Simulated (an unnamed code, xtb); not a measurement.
One start relaxed at several levels (xtb for GFN2-xTB, else the unnamed code in def2-TZVP; correlated levels with the program's default frozen cores; the unnamed code runs restricted): CH7NSi (intended: SMILES C[SiH2]N), every atom displaced at random, sigma 0.10 A.

```xyz
10

C     -0.5269     1.1607    -0.5994
Si     0.4231    -0.3387    -0.2664
N     -0.4338    -1.0709     1.0282
H      0.1608     1.5754    -1.5569
H     -1.5095     0.8704    -1.0449
H     -0.7289     1.9697     0.2246
H      1.8945    -0.0611     0.1434
H      0.8102    -1.3459    -1.2444
H      0.3330    -2.0904     1.4711
H     -0.4226    -0.6692     1.8447
```
Charge 0, spin multiplicity 1.

MP2 started from a stationary point reached with PBE0/def2-TZVP. Bonds are judged by distance (1.2 times the sum of covalent radii, 1.32 for bridging hydrogen, 1.5 where pieces are held stiffly; atoms across a flat four-ring of two O, N, S or halogen bridges, and doubly bridged s-block atoms, are not joined).

```
level     first stationary point  lowering from it (kcal/mol)  final structure  point group  C–Si bonds (Å)  N–Si bonds (Å)   C–H bonds (Å)  lowest mode (cm⁻¹)  rough cost (core-s, shared machine)
--------  ----------------------  ---------------------------  ---------------  -----------  --------------  --------------  --------------  ------------------  -----------------------------------
GFN2-xTB                 minimum                          0.0       same bonds           C1           1.894           1.725  1.085 to 1.086                 116                                    -
PBE                      minimum                          0.0       same bonds           C1           1.876           1.741  1.099 to 1.101                 155                                  100
PBE0                     minimum                          0.0       same bonds           C1           1.865           1.725  1.092 to 1.094                 150                                  200
MP2                      minimum                          0.0       same bonds           C1             ___             ___             ___                 ___       400 (from a pre-relaxed start)
```

Problem. Estimate the withheld MP2 entries.

Solution. 
- MP2, C–Si bonds (Å): 1.867
- MP2, N–Si bonds (Å): 1.729
- MP2, C–H bonds (Å): 1.091 to 1.092
- MP2, lowest mode (cm⁻¹): 152
